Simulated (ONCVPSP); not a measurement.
# Pseudopotential generation for Hf (Z = 72): ONCV, PBE, fully relativistic.

The input file (ONCVPSP 4.0.1):

```
# ATOM AND REFERENCE CONFIGURATION
# atsym  z   nc   nv     iexc    psfile
  Hf 72.00   10    4        4      upf
#
#   n    l    f
    1    0    2.00
    2    0    2.00
    2    1    6.00
    3    0    2.00
    3    1    6.00
    3    2   10.00
    4    0    2.00
    4    1    6.00
    4    2   10.00
    4    3   14.00
    5    0    2.00
    5    1    6.00
    5    2    2.00
    6    0    2.00
#
# PSEUDOPOTENTIAL AND OPTIMIZATION
# lmax
    2
#
#   l,   rc,      ep,       ncon, nbas, qcut
    0    2.20    0.00    4    7    4.70
    1    1.65    0.00    4    6    8.30
    2    2.05    0.00    4    7    4.80
#
# LOCAL POTENTIAL
# lloc, lpopt,  rc(5),   dvloc0
    4    5    1.65    0.00
#
# VANDERBILT-KLEINMAN-BYLANDER PROJECTORs
# l, nproj, debl
    0    3    1.00
    1    2    1.30
    2    1    1.70
#
# MODEL CORE CHARGE
# icmod, fcfact, rcfact
    0    0.00    0.00
#
# LOG DERIVATIVE ANALYSIS
# epsh1, epsh2, depsh
   -4.00    5.00    0.02
#
# OUTPUT GRID
# rlmax, drl
    6.00    0.01
#
# TEST CONFIGURATIONS
# ncnf
    4
# nvcnf
#   n    l    f
    4
    5    0    2.00
    5    1    6.00
    5    2    2.00
    6    0    1.00
#
    4
    5    0    2.00
    5    1    6.00
    5    2    2.00
    6    0    0.00
#
    4
    5    0    2.00
    5    1    6.00
    5    2    1.00
    6    0    0.00
#
    4
    5    0    2.00
    5    1    6.00
    5    2    1.00
    6    0    2.00
#
```

Command:

```bash
oncvpspr.x < Hf.dat > Hf.out
```

Resulting log (shortened: citation, most of the input echo, consistency checks and plot data are left out):

```
ONCVPSP  (Optimized Norm-Conservinng Vanderbilt PSeudopotential)
relativistic version 4.0.1

test_data: must have ncon+3 <= nbas <= ncon+5, l=   1
 for nproj=2
ERROR: test_data found   1 ERROR; stopping
```

The run stopped because the input breaks a rule of the program on the basis size: nbas must lie between ncon + 3 and ncon + 5.

The run took about 0.02 s on one core of a shared server CPU.
